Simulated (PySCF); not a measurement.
Compound: C₂H₉F₃SSi₃.
Atom-mapped SMILES: `[F:1][C:2]([F:3])([F:4])[S:5][C:6]([SiH3:7])([SiH3:8])[SiH3:9]` (hydrogens: H10, H11, H12 on Si7; H13, H14, H15 on Si8; H16, H17, H18 on Si9)

Cartesian coordinates in Å at the PBE0-D3(BJ)/def2-SVP level; atoms count from 1:
```xyz
18
C2H9F3SSi3 angstrom
F      3.7009   -0.7617   -0.0707
C      2.5531   -0.1363   -0.2919
F      2.6315    1.0883    0.2241
F      2.4045    0.0099   -1.6099
S      1.2512   -1.1449    0.4586
C     -0.2806   -0.1924    0.1653
Si    -1.6495   -1.4291    0.6694
Si    -0.6186    0.2391   -1.6634
Si    -0.4093    1.3312    1.3061
H     -2.9543   -0.7081    0.6925
H     -1.3444   -1.9770    2.0250
H     -1.6982   -2.5474   -0.3187
H      0.1416    1.4514   -2.0813
H     -0.2780   -0.9272   -2.5265
H     -2.0804    0.5387   -1.7772
H     -0.0668    0.9210    2.6993
H     -1.8199    1.8282    1.2597
H      0.4898    2.4292    0.8553
```

Computed with PySCF at PBE0/pcSseg-1, non-relativistic, on one gas-phase PBE0-D3(BJ)/def2-SVP geometry that isn't relaxed in the solvent. The solvent is an IEF-PCM continuum (Bondi radii, 1.10 Å for H, scaled by 1.2). The model holds no explicit solvent molecules, cavitation or dispersion.

Gas phase at PBE0/pcSseg-1: HOMO -7.47 eV, LUMO -0.69 eV, dipole 1.59 D.

Q: What does the continuum do to the energy, the frontier levels and the dipole at PBE0/pcSseg-1 in chloroform and tetrahydrofuran?

A: 
| solvent | ε | E(solvent) − E(gas) (kcal/mol) | polarisation term (kcal/mol) | distortion of the solute (kcal/mol) | HOMO (eV) | LUMO (eV) | dipole (D) |
| --- | --- | --- | --- | --- | --- | --- | --- |
| chloroform | 4.711 | -0.90 | -0.97 | 0.07 | -7.41 | -0.57 | 1.97 |
| tetrahydrofuran | 7.426 | -1.04 | -1.12 | 0.08 | -7.42 | -0.56 | 2.03 |

The polarisation term is half the interaction of the solute with the surface charges that it induces; the rest is the cost of distorting the solute's density. The sum is the electrostatic part of solvation alone. From chloroform to tetrahydrofuran the lowering changes by a factor 1.15, Onsager's factor (ε − 1)/(2ε + 1) by 1.14 and ε itself by 1.6.

Q: Which radius a makes the point-dipole formula ΔE = −[(ε − 1)/(2ε + 1)]·μ²/a³ give the value in tetrahydrofuran, with the gas-phase dipole?

A: μ = 0.627 au and |ΔE| = 0.00165 Eh give a = 2.43 Å; the farthest nucleus lies 3.78 Å from the centroid of the nuclei, so such a sphere wouldn't even hold the nuclei. The formula assumes a rigid point dipole at the centre of a sphere.

Q: Give the dipole vector in the frame of the coordinates (D, pointing from negative to positive charge), gas and tetrahydrofuran.

A: Gas (-1.59, 0.12, 0.08), solvent (-2.02, 0.19, 0.09). Its length changes by +27 % and its direction by less than 1°.

Q: Which Hirshfeld charges (PBE0/pcSseg-1) respond most in chloroform (means over atoms taken as equivalent)?

A: 
```
      atoms                 environment  gas (e)  solvent (e)  change
         S5              sulfide sulfur   +0.013       +0.007  -0.006
   F1/F3/F4     fluorine of a CF3 group   -0.074       -0.075  -0.001
Si7/Si8/Si9                SiH3 silicon   +0.279       +0.281  +0.002
   H10 (×9)               Si–H hydrogen   -0.071       -0.070  +0.001
         C2                  CF3 carbon   +0.243       +0.242  -0.001
         C6  sp3 carbon bound to sulfur   -0.236       -0.236   0.000
```

Q: How do the nuclear quadrupole coupling constants eQVzz/h respond in chloroform?

A: 
```json
{"nucleus": "33S at S5", "Q (barn)": "-0.06781", "gas (MHz)": "51.33", "solvent (MHz)": "50.96", "η gas": "0.62", "η solvent": "0.63"}
```

Time and hardware: 3 timed runs behind this (PBE0/pcSseg-1 NMR shielding; inputs of 18 atoms) took 86 to 90 s of wall time each, on one thread of Arm Neoverse N1. The hosts were shared, so the times are rough.
